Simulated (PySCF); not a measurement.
Compound: C4H6BrGeN.
Atom-mapped SMILES: `[N:1]#[C:2][C@@H:3]1[CH2:4][C@H:5]1[GeH2:6][Br:7]` (hydrogens: H8 on C3; H9, H10 on C4; H11 on C5; H12, H13 on Ge6)

Torsions of this conformer, `[N:1]#[C:2][C@@H:3]1[CH2:4][C@H:5]1[GeH2:6][Br:7]`: C4–C5–Ge6–Br7 40°.

The closed-shell ground state was solved at several levels (PySCF, density fitting, gas phase). Isolated species at its GFN2-xTB geometry (one conformer only). The calculation is non-relativistic and has no spin–orbit coupling, an omission that weighs most on bromine and germanium.

```
            level  basis functions  HOMO (eV)  LUMO (eV)  gap (eV)  dipole (D)
wB97X-D/def2-SVPD              227     -10.36       0.85     11.21        3.65
    PBE0/pcSseg-1              197      -8.52      -0.52      8.00        3.62
```

Task: Estimate the row for B3LYP/pcJ-1 (pcSseg-1 on Br, pcSseg-1 on Ge), a basis of 277 functions; the other rows only guide the guess.

Result: HOMO -8.24 eV, LUMO -0.73 eV, gap 7.51 eV, dipole 3.60 D.

Task: Over all these levels, which gives the widest orbital gap and which the narrowest?

Result: wB97X-D/def2-SVPD (range-separated hybrid) has the widest, 11.21 eV, and B3LYP/pcJ-1 (pcSseg-1 on Br, pcSseg-1 on Ge) (global hybrid, 20 % exact exchange) the narrowest, 7.51 eV. Functional and basis both differ between the two, so the spread mixes both effects.

Task: How far do the dipole and the HOMO energy spread over the levels?

Result: The dipole runs from 3.60 to 3.65 D (mean 3.62 D) and the HOMO from -10.36 to -8.24 eV.

Cost: 3 timed runs behind this (inputs of 13 atoms) took 37 s to 3.1 min of wall time each, on one thread of Arm Neoverse N1 or Arm Neoverse V2. For example: PBE0/pcSseg-1 NMR shielding, 37 s; TDDFT wB97X-D/def2-SVPD, 2.1 min. The times give a sense of scale, and aren't a controlled comparison. The hosts were shared, so the times are rough.
